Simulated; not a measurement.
Valence configurations of U (all share [Rn]). Method: Dirac Kohn-Sham, LDA (Slater exchange, Perdew-Wang correlation), spin-unpolarised, spherical densities, point nucleus; open shells fill j = l - 1/2 first; computed with a radial shooting solver on a logarithmic mesh with Libxc functionals. Energies are relative to 5f3 6d1 7s2; eigenvalues in eV.

valence,E (eV),e(5f5/2),e(6d3/2),e(7p1/2),e(7s1/2)
5f3.5 6d0.5 7s2,-0.178,-2.186,-2.297,-,-4.150
5f3 6d1 7s2,0.000,-3.514,-2.670,-,-4.334
5f4 7s2,0.088,-1.035,-,-,-3.971
5f3 6d1.5 7s1.5,0.858,-3.033,-2.383,-,-4.150
5f3 7s2 7p1,1.371,-5.638,-,-2.382,-5.357
5f3 6d1.5 7s1 7p0.5,2.170,-3.529,-2.779,-1.817,-4.467
5f3 6d1 7s1 7p1,2.735,-4.504,-3.453,-2.151,-4.946
5f2 6d1.5 7s2 7p0.5,2.842,-7.611,-4.226,-2.170,-5.199
5f2 6d1 7s2 7p1,3.976,-8.761,-5.010,-2.530,-5.716
5f2 6d1 7s1 7p2,7.222,-9.682,-5.731,-2.937,-6.243

NIST lists [Rn] 5f3 6d1 7s2 as the ground configuration; this level of theory puts 5f3.5 6d0.5 7s2 lower, by 0.178 eV. The energies are those of spherical spin-averaged densities, not of single terms.

Run times: 10 timed runs behind this took 0.29 to 0.32 s of wall time each (median 0.3 s), on one thread (processor not recorded).
